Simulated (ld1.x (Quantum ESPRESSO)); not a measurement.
## Transferability test, RRKJ potential for copper

ld1.x (Quantum ESPRESSO) 7.5 input, shortened:

```
&input
   title='Cu', zed=29., rel=1, dft='PZ', iswitch=3,
   config='[Ar] 3d10 4s0 4p1'
 /
 &inputp
   pseudotype=2, tm=.false., rho0=0.02, lloc=2,
   nlcc=.true., rcore=0.90
 /
3
3S  1  0   2.00   0.00  1.15  1.15  0.0
3P  2  1   6.00   0.00  0.85  0.85  0.0
3D  3  2  10.00   0.00  0.90  0.90  0.0
 &test
   configts(1)='3s2 3p6 3d10 4s0 4p1'
 /
```

Occupied shells without a wave of their own: 4p. They enter only through the test configuration that unscreens the potential, and ld1.x also counts them in the model core charge.

Energies are relative to the spin-unpolarised reference configuration 3s2 3p6 3d10 4s0 4p1; without spin polarisation the order of configurations can differ from experiment. Spin-polarised rows fill each open shell by Hund’s rule, majority spin first.

ld1.x takes every shell without a wave as core, so the model core holds the 4p electrons as well and exchange and correlation see them twice. This cancels in the reference configuration, but the file is broken for other ones, and its errors say nothing about a proper core correction.

```csv
valence configuration,charge,ΔE all-electron (eV),error AE − PS (meV)
3s2 3p6 3d10 4s1 4p0,0,-4.257,-84
3s2 3p6 3d10 4s0 4p0,+1,4.177,-191
3s2 3p6 3d9 4s0 4p0,+2,25.864,-333
3s2 3p6 3d9 4s2 4p0,0,-2.254,-164
3s2 3p6 3d7 4s0 4p0,+4,125.259,-600
3s2 3p6 3d9 4s1 4p0,+1,7.644,-165
3s2 3p5 3d10 4s1 4p0,+1,75.208,-161
3s2 3p6 3d10 4s0 4p1 (spin-polarised),0,-0.138,-36
3s2 3p6 3d10 4s1 4p0 (spin-polarised),0,-4.441,-114
```

Time and hardware: the calculation behind this took 1.4 s of wall time on one thread (processor not recorded).
